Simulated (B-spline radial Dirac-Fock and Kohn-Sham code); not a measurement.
These are calculated numbers from a radial B-spline solver; the model is independent-particle rates on relativistic LDA orbitals of the hole state (multipoles up to L = 3, Coulomb Auger matrix elements, transition energies from Dirac-Fock). Free neutral atoms.

Q: Order these holes by fluorescence yield, smallest first.
A. Fe L2 (2p1/2)
B. Cu L3 (2p3/2)
C. Fm M5 (3d5/2)
D. Fr M5 (3d5/2)
E. Cr L3 (2p3/2)

A: E (0.00321), A (0.00534), B (0.00935), D (0.0361), C (0.0625).
